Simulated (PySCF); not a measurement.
C₃H₉As, SMILES C[As](C)C (connectivity only; charge and spin as stated), charge +1, multiplicity 2.

Geometry: PBE0-D3(BJ)/def2-SVP. The spin state was assumed, not searched.

The numbers are results of PBE0-D3(BJ)/def2-SVP (PySCF 2.14.0), not measurements.

Frequencies are harmonic and unscaled.

Modes within 1.5 cm⁻¹ of each other (mostly degenerate sets) share a row, with their intensities summed.

```csv
mode,ν (cm⁻¹),IR (km/mol),moving atoms (share of kinetic energy)
1,117,0.0,H 100 %
2–3,130,0.1,H 97 %
4,176,1.0,"C 40 %, H 30 %, As 30 %"
5–6,192,0.2,"C 55 %, H 34 %, As 11 %"
7,590,0.0,"C 79 %, H 17 %"
8–9,649,10.0,"C 64 %, As 20 %, H 16 %"
10–11,779,0.1,"H 85 %, C 14 %"
12,793,0.0,"H 86 %, C 14 %"
13,918,32.6,"H 76 %, C 20 %"
14–15,929,78.6,"H 77 %, C 21 %"
16–17,1268,6.6,"H 83 %, C 17 %"
18,1295,7.6,"H 85 %, C 15 %"
19,1387,0.0,H 95 %
20–21,1405,19.7,H 96 %
22–23,1411,26.5,H 95 %
24,1430,45.5,H 96 %
25–26,3057,38.4,H 97 %
27,3060,6.4,H 97 %
28–29,3180,0.9,"H 91 %, C 9 %"
30,3182,35.9,"H 90 %, C 10 %"
31–33,3212,42.1,"H 90 %, C 10 %"
```
